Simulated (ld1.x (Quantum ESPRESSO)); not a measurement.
## Logarithmic derivatives: phosphorus (P), RRKJ

- Element: P
- Generator: ld1.x (Quantum ESPRESSO) 7.5
- Type: norm-conserving RRKJ (Kleinman–Bylander form)
- Functional: LDA (PZ)
- Relativity: scalar-relativistic
- Frozen core: [Ne]
- Valence charge: 5
- Reference configuration: 3s1 3p4
- Partial waves: 3p (bound): rc 1.55 bohr; 3d channel at -0.15 Ry: rc 1.45 bohr; 3s (bound): rc 1.50 bohr
- Local potential: the s channel
- Core correction: none

The phase is arctan(r·u′/u) with u = r·R(r), unwrapped; energies in Ry, scanned from -3 to 5 Ry. A pole is an energy at which the radial function vanishes at the test radius. The pseudo phase is shifted by a multiple of π to meet the all-electron one at the reference energy, and phase errors are pseudo minus all-electron; the curves can meet again beyond the range given. Levels narrower than the energy grid can be missing from the lists of poles.

Problem. For each channel, where are the poles, and over which energies does the pseudopotential scatter like the atom?

Solution.

```
channel  radius (bohr)  reference energy (Ry)  poles, all-electron  poles, pseudo  unbroken range about the reference energy with phases within 0.05 rad  phase error 1 Ry above the reference energy (rad)
      s           1.71                  -1.08                 3.12           2.85                                                        the whole range                                             -0.004
      p           1.71                  -0.45                 4.13           3.78                                                        the whole range                                             -0.008
      d           1.71                  -0.15                 4.54           4.80                                                        the whole range                                             +0.004
```

Phases in the p channel:

```
E (Ry)  all-electron  pseudo
 -3.00         1.137   1.133
 -2.76         1.110   1.105
 -2.52         1.078   1.074
 -2.28         1.040   1.036
 -2.04         0.994   0.990
 -1.80         0.938   0.934
 -1.56         0.868   0.864
 -1.32         0.778   0.775
 -1.08         0.661   0.659
 -0.84         0.509   0.508
 -0.60         0.311   0.310
 -0.36         0.067   0.066
 -0.12        -0.206  -0.207
  0.12        -0.471  -0.475
  0.36        -0.699  -0.705
  0.60        -0.878  -0.886
  0.84        -1.016  -1.026
  1.08        -1.122  -1.133
  1.32        -1.204  -1.216
  1.56        -1.269  -1.282
  1.80        -1.322  -1.336
  2.04        -1.366  -1.381
  2.28        -1.403  -1.418
  2.52        -1.434  -1.450
  2.76        -1.461  -1.479
  3.00        -1.485  -1.504
  3.24        -1.507  -1.527
  3.48        -1.526  -1.547
  3.72        -1.544  -1.567
  3.96        -1.560  -1.585
  4.20        -1.575  -1.602
  4.44        -1.590  -1.618
  4.68        -1.604  -1.634
  4.92        -1.617  -1.650
```

The calculation behind this needed 1.2 s (wall time) on one thread (processor not recorded).
